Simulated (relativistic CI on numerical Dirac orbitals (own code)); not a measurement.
# Mt LXV: q coefficients and field-shift factors

Calculated at this level of theory: Dirac-Coulomb-Breit CI, orbitals from a KLI potential per configuration, derivatives by finite differences, unscaled Slater integrals, QED left out (own radial code, finite nucleus).

Configurations in the expansion (outside the closed core [Ar] 3d10): 4s2 4p6 4d9, 4s2 4p6 4d8 4f, 4s2 4p5 4d10, 4s2 4p5 4d9 4f, 4s 4p6 4d10, 4s 4p6 4d9 4f, 4s2 4p6 4d8 5s, 4s2 4p4 4d10 4f. Levels of other configurations are missing.

With x = (α/α₀)² − 1 an excitation energy changes as ω = ω₀ + qx; K = 2q/ω₀ is the relative enhancement. Terms are leading LS components, so labels can repeat. The field-shift factor is F = δν/δ⟨r²⟩ for the transition from the lowest level.

Lowest level 4s2 4p6 4d9 2D_5/2.

| Level | ω₀ (cm⁻¹) | q (cm⁻¹) | K | F (GHz/fm²) |
| --- | --- | --- | --- | --- |
| 4s2 4p6 4d9 2D_3/2 | 1063043 | 1.114e+06 | 2.1 | 251 |
| 4s2 4p6 4d8 4f 2F°_5/2 | 2910195 | 25930 | 0.0178 | 405 |
| 4s2 4p6 4d8 4f 4P°_3/2 | 2934491 | 33150 | 0.0226 | 408 |
| 4s2 4p6 4d8 4f 4F°_7/2 | 2943503 | 32850 | 0.0223 | 409 |
| 4s2 4p6 4d8 4f 2I°_13/2 | 2966519 | 14820 | 0.00999 | 409 |
| 4s2 4p6 4d8 4f 4G°_9/2 | 2983667 | 23540 | 0.0158 | 410 |
| 4s2 4p6 4d8 4f 2F°_5/2 | 2989801 | 35010 | 0.0234 | 409 |
| 4s2 4p6 4d8 4f 4H°_11/2 | 3003386 | 21690 | 0.0144 | 410 |
| 4s2 4p6 4d8 4f 2G°_7/2 | 3033573 | 28390 | 0.0187 | 406 |
| 4s2 4p6 4d8 4f 2D°_3/2 | 3041888 | 30230 | 0.0199 | 412 |
| 4s2 4p6 4d8 4f 2H°_9/2 | 3067819 | 24770 | 0.0161 | 412 |
| 4s2 4p6 4d8 4f 2P°_1/2 | 3074991 | 25220 | 0.0164 | 412 |
| 4s2 4p6 4d8 4f 2F°_5/2 | 3167848 | 35280 | 0.0223 | 420 |

At this charge energies of transitions that change n are usually good to better than 1 %, and those within a shell (Δn = 0) to a few per cent.
